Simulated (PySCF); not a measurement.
# Substituent chemical shifts

Parent skeleton `[CH3:1][O:2][SiH:3]1[CH2:4][CH:5]=[C:6]1[F:7]`; one hydrogen on atom 5 is replaced by X. Hydrogens on one atom are averaged.

- shielding tensors at PBE0/pcSseg-1 (GIAO)
- GFN2-xTB geometry
- run in PySCF 2.14.0 with density-fitted response routines
- non-relativistic, no solvent model, one averaged value for each set of equivalent atoms, a single conformation

Shifts are taken against calculated references (same method and geometry level): TMS for ¹³C, ²⁹Si, ¹H; ¹⁷O against H2O; ¹⁹F against CFCl3.

Task: Give δ (ppm) for X = CH2OH, CH2SiH3, COOH, allyl, CH2OCH3, cPr, CH2F, CHF2, COCH3.

Result: 
```tsv
X	SMILES	C1	O2	Si3	C4	C5	C6	F7	H(C1)	H(Si3)
CH2OH	CO[Si@H]1CC(CO)=C1F	54.4	27.8	-19.7	16.4	148.3	172.2	-114.1	4.00	5.41
CH2SiH3	CO[Si@@H]1CC(C[SiH3])=C1F	54.1	26.9	-17.6	19.0	145.1	169.0	-99.3	3.97	5.44
COOH	CO[Si@@H]1CC(C(=O)O)=C1F	54.9	23.2	-15.1	16.6	130.8	189.1	-54.8	4.03	5.45
allyl	C=CCC1=C(F)[Si@@H](OC)C1	54.2	26.2	-18.2	17.0	144.0	170.7	-99.6	4.00	5.37
CH2OCH3	COCC1=C(F)[Si@H](OC)C1	54.5	25.5	-15.0	15.9	144.6	170.4	-99.0	3.99	5.45
cPr	CO[Si@H]1CC(C2CC2)=C1F	54.1	26.3	-19.3	12.0	148.3	172.0	-106.4	3.99	5.43
CH2F	CO[Si@H]1CC(CF)=C1F	54.5	26.3	-16.3	14.7	143.0	171.3	-95.8	4.01	5.45
CHF2	CO[Si@@H]1CC(C(F)F)=C1F	54.8	25.3	-14.9	12.1	137.1	178.2	-91.4	4.04	5.47
COCH3	CO[Si@@H]1CC(C(C)=O)=C1F	54.8	23.5	-15.4	14.5	140.0	184.4	-64.2	4.04	5.45
```

Task: Which position responds most, and to which substituents?

Result: F7: from -114.1 ppm with CH2OH to -54.8 ppm with COOH.

Unscaled 19F shifts against computed CFCl3 carry errors that often reach 10 to 50 ppm. Experimental scales use liquid or dissolved standards, which lie at an offset from isolated H2O (liquid H2O: subtract about 36 ppm).

Time and hardware: 9 timed runs behind this (PBE0/pcSseg-1 NMR shielding; inputs of 17 to 21 atoms) took 49 to 86 s of wall time each (median 58 s), on one thread of Arm Neoverse N1 or Arm Neoverse V1. The hosts were shared with other jobs.
